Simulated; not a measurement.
The gradient vanishes at this geometry of H4S2Si2.

```xyz
8

Si    -0.8666     0.4422    -0.5973
S      1.1982     0.6138    -1.3737
S      1.7719    -0.5320     0.2588
Si    -0.3358    -1.7264     0.2241
H     -1.0298     1.6073     0.3131
H     -1.7860     0.6482    -1.7416
H      1.6249     0.3974     1.2249
H     -0.5769    -1.4507     1.6918
```
Charge 0, spin multiplicity 1.

Q: Is this stationary point a minimum or a saddle point for frozen-core MP2/def2-TZVP, restricted? Give the evidence from the Hessian.

A: Minimum. Modes (cm⁻¹): 84, 206, 282, 411, 449, 457, 515, 558, 613, 663, 706, 758, 868, 974, 2115, 2230, 2270, 2652. Another start of this set ends 92.7 kcal/mol lower at this level (bonds 4 H–Si, 4 S–Si; D2h).
